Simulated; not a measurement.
One change: `C[Si](F)([SiH3])S` becomes `F[SiH]([SiH3])S`.

PBE0-D4/def2-TZVP geometries, multiplicity 1. Each molecule was computed in one conformer, which needn't be the lowest.

```json
{"property": "HOMO energy (ωB97M-V/def2-TZVPP) / eV", "`C[Si](F)([SiH3])S`": "-9.74"}
{"property": "LUMO energy (PBE/def2-TZVPP) / eV", "`C[Si](F)([SiH3])S`": "-0.97"}
{"property": "size of the dipole moment (B3LYP/def2-TZVPP) / D", "`C[Si](F)([SiH3])S`": "1.28"}
{"property": "HOMO–LUMO gap (PBE/def2-TZVPP) / eV", "`C[Si](F)([SiH3])S`": "5.46"}
{"property": "HOMO energy (PBE0/def2-TZVPP) / eV", "`C[Si](F)([SiH3])S`": "-7.63"}
{"property": "HOMO–LUMO gap (PBE0/def2-TZVPP) / eV", "`C[Si](F)([SiH3])S`": "7.50"}
```

(1) Give the same properties after the change, and the shifts. (Best estimate.)

## Answers

(1) Computed: 
```csv
property,`F[SiH]([SiH3])S`,shift
HOMO energy (ωB97M-V/def2-TZVPP) / eV,-9.99,-0.25
LUMO energy (PBE/def2-TZVPP) / eV,-1.29,-0.32
size of the dipole moment (B3LYP/def2-TZVPP) / D,1.37,0.09
HOMO–LUMO gap (PBE/def2-TZVPP) / eV,5.39,-0.07
HOMO energy (PBE0/def2-TZVPP) / eV,-7.87,-0.24
HOMO–LUMO gap (PBE0/def2-TZVPP) / eV,7.42,-0.08
```

With PBE0 the HOMO falls by 0.24 eV and the LUMO falls by 0.32 eV, so the gap narrows by about 0.08 eV. PBE moves the HOMO by -0.24 eV and ωB97M-V by -0.25 eV. Dipoles are sizes alone; their direction can turn.

B3LYP here is the variant with VWN-RPA as its local correlation; programs differ in this.

Positive LUMOs are unbound, so they and the gaps depend on the basis.

Wall-clock times of runs on species here (9 to 12 atoms): PBE0-D4/def2-TZVPP single point (2 runs), 3.6 to 3.8 s each on 2 to 4 threads; B97M-V/def2-TZVPP single point, 8.5 s on 2 threads; PBE0-D4/def2-TZVP relaxation (2 runs), 28 to 48 s each on 2 to 4 threads; PBE0-D4/def2-TZVP vibrational analysis, 2.1 min on 2 threads. They ran on Arm Neoverse V2 or Intel Xeon at 2.8 GHz. The hosts were shared, so the times are rough. The program was a development build.
